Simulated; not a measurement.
The gradient vanishes at this geometry of SiGeBr2 (point group Cs).

```xyz
4

Si    -1.1008     0.0000    -1.3384
Ge    -1.1283     0.0000     1.3247
Br     1.0812     0.0000    -1.8067
Br     1.1480     0.0000     1.8206
```
Charge 0, spin multiplicity 1.

Question: Is this stationary point a minimum or a saddle point for PBE0-D3(BJ)/def2-TZVP, restricted? Give the evidence from the Hessian.

Answer: First-order saddle, 51i cm⁻¹. Vibrational wavenumbers (cm⁻¹): 51i, 74, 128, 246, 298, 427. The lowest imaginary mode moves mainly Si1. Stepping along it and relaxing lowers the energy by 1.18 eV: the atoms rearrange to a network that is three-dimensional, 5 bonds (2 Br with 2 neighbours, 1 Ge with 3 neighbours, 1 Si with 3 neighbours), and the point group is then Cs (minimum). The finite-difference Hessian keeps the D3 coordination weights fixed.
